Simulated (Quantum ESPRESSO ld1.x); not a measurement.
The numbers below are computed, except where a source is named.
Q: Pu80+, 14 electrons, occupied as [Ne] 3s2 3p2. Code: ld1.x of Quantum ESPRESSO 7.5. Model: Dirac Kohn-Sham, relativistic LDA (MacDonald-Vosko exchange, VWN5 correlation), spin-unpolarised, spherical densities, point nucleus; open shells fill j = l - 1/2 first.

Spin-orbit splittings of the eigenvalues, e(l+1/2) - e(l-1/2), with zeta = 2 splitting/(2l+1) and mean radii in bohr:

| shell | occ. | splitting (eV) | zeta (eV) | <r> j=l-1/2 | <r> j=l+1/2 |
|---|---|---|---|---|---|
| 2p | 6 | 4295 | 2863 | 0.04385 | 0.05398 |
| 3p | 2 | ? | ? | 0.1240 | 0.1392 |
| 3d | 0 | 257.3 | 102.9 | 0.1180 | 0.1225 |

Estimate the 3p splitting.

A: 1178 eV (zeta = 785.6 eV).

The run behind this needed 0.73 s (wall time) on one thread (processor not recorded).
